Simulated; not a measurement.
Trial structure: [AlH(OH)]+, start shape: bent 90.

```xyz
4

Al     0.6323     0.0000    -0.8752
H      1.7398     0.0000     0.2323
O     -0.7303     0.0000     0.4873
H     -1.6418     0.0000     0.1556
```
Charge +1, spin multiplicity 1.

Task: Where does a relaxation with frozen-core CCSD(T)/def2-TZVP, restricted as run take it?

Result: After 11 energy evaluations the energy has fallen by 53.7 kcal/mol and the intended bonds are there, in a shape that is linear. The end point (C∞v): minimum.

Final geometry:
Bond lengths (Å): Al1–H2 1.543, Al1–O3 1.597, O3–H4 0.957; angles (°): H2–Al1–O3 180.0, Al1–O3–H4 179.9.

Bonds are judged by distance (1.2 times the sum of covalent radii, 1.32 for bridging hydrogen, 1.5 where pieces are held stiffly; atoms across a flat four-ring of two O, N, S or halogen bridges, and doubly bridged s-block atoms, are not joined).
